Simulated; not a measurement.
Ideal-gas functions of ClFH₂SeSn, SMILES `[F][SnH]([Cl])[SeH]` at 800 K and 1 bar, from a frequency run at PBE0-D4/def2-TZVP.

Molar mass 254.14 g/mol, point group C1 (symmetry number 1), electronic degeneracy 1, moments of inertia 183.894, 494.351, 605.159 u Å². Harmonic wavenumbers (cm⁻¹, unscaled): 70, 115, 130, 150, 256, 383, 526, 557, 628, 656, 1985, 2441.

Use S(trans) = R[1.5 ln M + 2.5 ln T − 1.1517]; rotational temperatures θ = 24.2544 K / I; S(rot) = R[ln(√π/σ · √(T³/θAθBθC)) + 1.5]; for each mode x = 1.438777 ν̃/T, S = R[x/(eˣ − 1) − ln(1 − e⁻ˣ)] and H = RT x/(eˣ − 1); 1 cm⁻¹ = 0.0119627 kJ/mol; R = 8.31446 J/(mol·K).

Q: By hand: the entropy, in J/(mol·K).

A: Translation 198.4. Rotation: θ = 0.1319, 0.0491, 0.0401 K, giving 134.9. Vibration, mode by mode: 25.55, 21.43, 20.42, 19.23, 14.84, 11.58, 9.08, 8.64, 7.73, 7.41, 1.10, 0.56, in all 147.6. Electronic 0.0. Sum 480.9 J/(mol·K).

Q: By hand: H − E and G − E in kJ/mol, counted from the electronic energy.

A: Zero-point energy ½ × 7897 × 0.0119627 = 47.2; thermal vibration 49.8; translation, rotation and pV give 4 RT = 26.6. H − E = 123.6 kJ/mol, and G − E = 123.6 − 800 × 480.9/1000 = -261.1 kJ/mol.

Vibration gives 31 % of the entropy, 67.4 J/(mol·K) of it from the modes under 150 cm⁻¹: soft modes count most, and the harmonic formula is weakest for them. The sum counts one conformer and one mirror image; others add a mixing term.

Wall-clock times of runs on this molecule (6 atoms): PBE0-D4/def2-TZVP relaxation, 67 s; PBE0-D4/def2-TZVP vibrational analysis, 1.9 min. They ran on 4 threads of Arm Neoverse V1. The hosts were shared with other jobs. The program was a development build.
